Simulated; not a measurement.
# Molecular dynamics of ClF₂HSi

Input:

```yaml
crystal:
  periodic: [false, false, false]
  atoms:
    - { symbol: Si, position_ang: [-0.001829, 0.0, 0.026019] }
    - { symbol: H, position_ang: [0.041424, 0.0, 1.477411] }
    - { symbol: Cl, position_ang: [1.994445, 0.0, -0.689448] }
    - { symbol: F, position_ang: [-0.76162, 1.31085, -0.561141] }
    - { symbol: F, position_ang: [-0.76162, -1.31085, -0.561141] }
basis:
  gaussian: { orbitals: STO-3G }
hamiltonian:
  xc: b3lyp
  dispersion: d4
md:
  timestep: 0.5
  n_steps: 150
  ensemble: nve
  temperature: 400.0
  initial_velocities: maxwell_boltzmann
  seed: 263494
```

Launched with:

```bash
$ dft run input.yaml --threads 1 --pin off --max-ram 2048MiB --backend cpu --events-out ev --progress --plain --runs-dir out
```

It starts from a relaxed structure.

Output, in part (step lines, the closing report, with atoms numbered from 0):

```
md step     0: t =     0.00 fs  T =   400.0 K  F+E_penalty+E_count = -25545.59783387 eV  E_kin = 0.155112 eV  conserved = -25545.44272187 eV  (22 SCF iters)
[... lines left out ...]
Total energy: -25545.48676406 eV, -938.7793232264 hartree
Atom 0 at    -0.011635    -0.001924     0.099391 Å, force     0.794235     0.201401    -0.427487 eV/Å
Atom 1 at    -0.066118    -0.065278     1.557398 Å, force     0.193854     0.160205    -0.171668 eV/Å
Atom 2 at     1.987319    -0.000557    -0.712005 Å, force    -0.365699     0.028347     0.528291 eV/Å
Atom 3 at    -0.749156     1.252781    -0.598744 Å, force    -0.174068     0.686393     0.221919 eV/Å
Atom 4 at    -0.740585    -1.245435    -0.594155 Å, force    -0.448323    -1.076346    -0.151054 eV/Å
Dipole moment:    -0.477424     0.010580     0.414922 e Å
```

The steps, from the saved trajectory:

```tsv
time (fs)	T (K)	potential energy less start (eV)	conserved less start (meV/atom)
0.0	400	0.000	0.00
2.5	365	0.014	0.01
5.0	284	0.045	0.01
7.5	192	0.081	0.02
10.0	130	0.105	0.03
12.5	119	0.109	0.02
15.0	148	0.098	0.02
17.5	195	0.080	0.01
20.0	213	0.072	0.01
22.5	186	0.083	0.01
25.0	124	0.107	0.01
27.5	59	0.132	0.03
30.0	48	0.136	0.03
32.5	103	0.115	0.02
35.0	191	0.081	0.01
37.5	270	0.051	0.00
40.0	294	0.041	0.00
42.5	268	0.051	0.01
45.0	222	0.069	0.02
47.5	188	0.082	0.02
50.0	196	0.079	0.02
52.5	240	0.062	0.02
55.0	300	0.039	0.01
57.5	344	0.022	0.00
60.0	339	0.024	0.01
62.5	285	0.045	0.01
65.0	192	0.081	0.02
67.5	103	0.115	0.03
70.0	61	0.132	0.02
72.5	69	0.128	0.02
75.0	113	0.111	0.01
```

The run went to its last step. The conserved energy stayed within 0.029 meV per atom of its start (net change 0.015 meV per atom), so the integration is sound. Over the second half the temperature averaged 0.55 of the 400 K drawn at the start: a run that starts near a minimum puts about half its kinetic energy into the potential. A run of 0.075 ps of so small a system gives no equilibrium averages. Limits of this set-up: minimal basis.

The same pairs are bonded in the first frame and the last. Pairs count as bonded within 1.25 times the sum of covalent radii (0.12 Å more for H–H).

Last frame:

```xyz
5
Properties=species:S:1:pos:R:3
Si -0.012 -0.002 0.099
H -0.066 -0.065 1.557
Cl 1.987 -0.001 -0.712
F -0.749 1.253 -0.599
F -0.741 -1.245 -0.594
```

The run took 2.3 min on 1 thread of AMD EPYC 7B13 (Zen 3), with other jobs on the host, peak memory 0.11 GiB.
